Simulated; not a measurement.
Consider the formal exchange of groups at a C–Si bond: `C[SiH](C)OP` + `[CH3][Sn][Br]` → `C[CH2][Sn][Br]` + `C[SiH2]OP`.

Program: an electronic-structure code. Geometries: PBE0-D4/def2-TZVP. ΔE: electronic, gas phase. CCSD(T)/CBS is the MP2 limit (def2-TZVPP, def2-QZVPP) plus CCSD(T) − MP2 in def2-TZVPP, frozen cores. DFT in def2-TZVPP. def2 core potentials past Kr. For Br, Sn outer-core shells are correlated without core-valence functions, which leaves a few kJ/mol of doubt a bond. Scalar relativity is left out up to krypton. One conformer a species, not always the lowest.

```tsv
level	ΔE (kJ/mol)	difference from CCSD(T)/CBS
PBE-D4	62.7	1.5
r2SCAN-D4	68.1	6.9
ωB97X-V	62.6	1.4
B2PLYP	62.5	1.3
r2SCAN	68.0	6.8
MP2/def2-TZVPP	60.9	-0.3
SCS-MP2/def2-TZVPP	58.0	-3.2
CCSD/def2-TZVPP	60.6	-0.6
CCSD(T)/def2-TZVPP	60.4	-0.8
HF/CBS(def2)	60.8	-0.4
CCSD(T)/CBS	61.2	0
```

Largest T1 diagnostic among the species: 0.012.

CCSD(T)/CBS has its own doubt, a few kJ/mol and more with outer-core shells, so smaller differences from it don't rank the levels.

Wall times of runs on species here: CCSD(T)/def2-TZVPP single point (4 runs), 25 s to 9.3 min each. They ran on 2 to 4 threads of various AMD EPYC, Arm Neoverse and Intel Xeon processors (where recorded). Some shared hosts; development build.
